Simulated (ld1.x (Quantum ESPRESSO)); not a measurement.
# Logarithmic derivatives: Zr (Z = 40), TM

zirconium (Zr), norm-conserving Troullier–Martins (Kleinman–Bylander form), made with ld1.x (Quantum ESPRESSO) 7.5 (LDA (PZ), scalar-relativistic). Core [Ar] 3d10, reference 4s2 4p6 4d2 5s0 5p0 (charge +2). Waves: 4p (bound): rc 2.05 bohr; 4d (bound): rc 2.15 bohr; 4s (bound): rc 2.10 bohr. Local part: the s channel. Core correction: none.

The phase is arctan(r·u′/u) with u = r·R(r), unwrapped; energies in Ry, scanned from -7 to 5 Ry. A pole is an energy at which the radial function vanishes at the test radius. The pseudo phase is shifted by a multiple of π to meet the all-electron one at the reference energy, and phase errors are pseudo minus all-electron; the curves can meet again beyond the range given. Levels narrower than the energy grid can be missing from the lists of poles.

```tsv
channel	radius (bohr)	reference energy (Ry)	poles, all-electron	poles, pseudo	unbroken range about the reference energy with phases within 0.05 rad	phase error 1 Ry above the reference energy (rad)
s	2.35	-5.08	-4.89, 3.88	-4.90, 1.43	below -2.7	-0.010
p	2.35	-3.46	-3.09	-3.10, 3.25	below -1.5	-0.015
d	2.35	-1.29	-0.21	-0.63, 2.29	-1.6 to -0.9	-0.357
```

Phases in the s channel:

```csv
E (Ry),all-electron,pseudo
-7.00,1.349,1.347
-6.48,1.322,1.318
-5.96,1.267,1.261
-5.44,0.997,0.983
-4.92,-1.552,-1.554
-4.40,-1.719,-1.726
-3.88,-1.778,-1.790
-3.36,-1.823,-1.846
-2.84,-1.873,-1.914
-2.32,-1.938,-2.021
-1.80,-2.037,-2.238
-1.28,-2.212,-2.827
-0.76,-2.582,-3.872
-0.24,-3.329,-4.353
0.28,-4.001,-4.539
0.80,-4.312,-4.637
1.32,-4.464,-4.701
1.84,-4.552,-4.751
2.36,-4.611,-4.796
2.88,-4.653,-4.842
3.40,-4.686,-4.898
3.92,-4.714,-4.976
4.44,-4.739,-5.109
4.96,-4.763,-5.409
```

Run time: the calculation behind this took 4 s of wall time on one thread (processor not recorded).
